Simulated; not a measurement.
`Cc1cc(-c2sc(-c3sc(N(C)C)cc3C)cc2C)sc1C#N` with charge -1. Charge -1, multiplicity 2. Geometry r2SCAN-D4/def2-SVP; atoms count from 1.

Cartesian coordinates in Å:
```
C -0.619 2.200 -6.317
C -1.184 2.354 -4.937
C -0.766 1.628 -3.820
C -1.414 1.958 -2.604
C -1.188 1.389 -1.332
S 0.051 0.127 -1.173
C -0.243 -0.068 0.563
C 0.471 -0.987 1.378
S 0.113 -1.014 3.118
C 1.324 -2.254 3.420
N 1.469 -2.790 4.706
C 2.340 -3.934 4.792
C 1.648 -1.838 5.785
C 1.937 -2.624 2.239
C 1.470 -1.932 1.084
C 2.021 -2.184 -0.289
C -1.259 0.825 0.949
C -1.786 1.629 -0.067
C -2.876 2.633 0.165
S -2.599 3.242 -2.911
C -2.194 3.292 -4.633
C -2.840 4.165 -5.509
N -3.380 4.896 -6.259
H 0.318 2.774 -6.434
H -0.386 1.146 -6.536
H -1.322 2.568 -7.080
H 0.005 0.854 -3.865
H 3.408 -3.691 4.582
H 2.022 -4.701 4.069
H 2.284 -4.362 5.806
H 1.516 -2.346 6.754
H 2.652 -1.356 5.774
H 0.895 -1.040 5.710
H 2.723 -3.381 2.185
H 2.515 -1.292 -0.713
H 2.765 -2.996 -0.260
H 1.235 -2.473 -1.008
H -1.613 0.879 1.983
H -2.558 3.658 -0.092
H -3.181 2.630 1.223
H -3.771 2.422 -0.445
```

Single mean-field runs in def2-TZVP are fitted with def2-universal-jkfit.

Question: Estimate the Mulliken populations of the heavy atoms from the PBE0/def2-TZVP orbitals of the program.

Answer: 
```csv
atom,charge (e),spin (α − β)
C1,-0.43,0.00
C2,0.04,-0.02
C3,-0.30,0.07
C4,0.06,0.09
C5,0.06,0.01
S6,-0.14,0.08
C7,0.07,0.21
C8,0.01,-0.10
S9,-0.11,0.03
C10,0.05,0.15
N11,-0.08,0.01
C12,-0.32,0.00
C13,-0.28,0.00
C14,-0.28,-0.09
C15,-0.01,0.21
C16,-0.41,-0.02
C17,-0.23,-0.07
C18,0.02,0.11
C19,-0.42,-0.01
S20,-0.08,0.09
C21,0.10,0.14
C22,-0.33,-0.04
N23,-0.10,0.10
```
Mulliken values depend strongly on the basis.

Question: Where does the spin sit?

Answer: Summed by element: C 0.65, S 0.20, N 0.10, H 0.04, of 1 unpaired in all. Largest on single atoms: C7 0.21, C15 0.21, C10 0.15.

Question: And the Mayer bond orders between heavy atoms (over 0.3)?

Answer: C1–C2 0.94 (1.50 Å); C2–C3 1.42 (1.40 Å); C2–C21 1.41 (1.41 Å); C3–C4 1.28 (1.42 Å); C4–C5 1.17 (1.41 Å); C4–S20 1.24 (1.77 Å); C5–S6 1.23 (1.77 Å); C5–C18 1.25 (1.42 Å); S6–C7 1.18 (1.77 Å); C7–C8 1.08 (1.42 Å); C7–C17 1.28 (1.41 Å); C8–S9 1.20 (1.78 Å); C8–C15 1.36 (1.41 Å); S9–C10 1.17 (1.76 Å); C10–N11 1.14 (1.40 Å); C10–C14 1.55 (1.38 Å); N11–C12 0.99 (1.44 Å); N11–C13 0.98 (1.45 Å); C14–C15 1.26 (1.42 Å); C15–C16 0.94 (1.50 Å); C17–C18 1.44 (1.40 Å); C18–C19 0.95 (1.50 Å); S20–C21 1.13 (1.77 Å); C21–C22 1.00 (1.40 Å); C22–N23 3.06 (1.18 Å).
